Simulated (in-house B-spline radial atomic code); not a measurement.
How numerical settings move a run on Bh²⁺, [Rn] 5f14 6d4 7s1. Computed with a B-spline radial code for spherical atoms: Dirac-Kohn-Sham PBE0, spherical fractional occupations, Fermi nucleus of rms radius 5.97332 fm.

Command:
```bash
python run_scf.py task.json out
```
Settings of the sound reference run:
```
Z                107
electrons        105
configuration    [Rn] 5f14 6d4 7s1
hamiltonian      dirac
method           pbe0
spin_polarised   False
nucleus          fermi
rms_radius       5.973322
mass_number      270
atomic_mass      270.1334
speed_of_light   137.036
knot_spacing     0.22
spline_order     8
gauss_points     12
box_radius       22.22
max_iterations   70
damping          0.5
damped_steps     3
diis_vectors     10
tolerance        1e-08
start            Thomas-Fermi
```

Cost of the run: 1.3 s on 1 thread of Intel(R) Xeon(R) 6975P-C, on a shared host.

It converges in 10 iterations to -41787.537442 hartree, with 6d5/2 at -20.6607 eV. The other runs change the listed settings, some to values that make no sense; their results aren't properties of the atom or ion. Radii are in bohr (the nuclear one in fm), a minus after a letter asks for a j subshell, and «unchanged» means within 1e-8 hartree. The run stops when the residual is below 10 × tolerance × max(1, Z/10), or a noise floor if that is larger, and the energy moves by less than 1e-8 × √|E| hartree; so very loose and very tight tolerances often act alike.

```tsv
changed settings	outcome
first_knot = 0.0028	converged in 10 iterations, energy +1.74e+01 hartree from the reference, 6d5/2 level -5.2e-03 eV
electrons = 106, configuration = [Rn] 5f14 6d4 7s1 8p-1, max_iterations = 75	converged in 11 iterations to -41787.7315 hartree, a different physical problem (warning: 8p1/2 reaches the box edge)
first_knot = 0.00935	converged in 10 iterations, energy +7.78e+01 hartree from the reference, 6d5/2 level -3.2e-02 eV
spline_order = 7	converged in 10 iterations, energy +1.47e-06 hartree from the reference, 6d5/2 level +6.6e-06 eV
first_knot = 0.000935	converged in 10 iterations, energy -7.29e+00 hartree from the reference, 6d5/2 level +1.9e-03 eV
method = hf, speed_of_light = 96.3226	converged in 10 iterations to -40387.8396 hartree, a different physical problem
first_knot = 0.028	converged in 10 iterations, energy +6.74e+02 hartree from the reference, 6d5/2 level -3.0e-01 eV
damped_steps = 1	converged in 8 iterations, energy unchanged, 6d5/2 level -2.3e-05 eV
knot_spacing = 0.3, max_iterations = 2, diis_vectors = 2	not converged after 2 iterations, last residual 4.5e-01, last energy +7.75e-01 hartree from the reference
first_knot = 9.35e-05	converged in 10 iterations, energy -1.66e-04 hartree from the reference, 6d5/2 level +7.4e-06 eV
first_knot = 9.35e-06	converged in 10 iterations, energy +7.90e-06 hartree from the reference
spline_order = 4	converged in 10 iterations, energy +4.52e-02 hartree from the reference, 6d5/2 level -5.8e-04 eV
spline_order = 6	converged in 10 iterations, energy +5.79e-05 hartree from the reference
gauss_points = 3, max_iterations = 3, damping = 0.2	not converged after 3 iterations, last residual 8.8e-02, last energy +2.71e-01 hartree from the reference
damped_steps = 30	converged in 18 iterations, energy unchanged, 6d5/2 level -1.3e-06 eV
damped_steps = 0	converged in 8 iterations, energy unchanged, 6d5/2 level +1.6e-05 eV
```

Task: What happens with spline_order = 3?

Result: Converged in 10 iterations, energy +1.91e+00 hartree from the reference, 6d5/2 level -1.6e-02 eV.

Task: What happens with spline_order = 5?

Result: Converged in 10 iterations, energy +1.70e-03 hartree from the reference, 6d5/2 level -3.0e-05 eV.

Task: What happens with first_knot = 9.35e-07?

Result: Converged in 10 iterations, energy +1.46e-05 hartree from the reference, 6d5/2 level +7.0e-06 eV.

Task: What happens with spline_order = 4, box_radius = 11.11, max_iterations = 50, damped_steps = 0, tolerance = 1e-06?

Result: Converged in 8 iterations, energy +4.52e-02 hartree from the reference, 6d5/2 level -5.5e-04 eV (the program warns: 7s1/2 reaches the box edge).
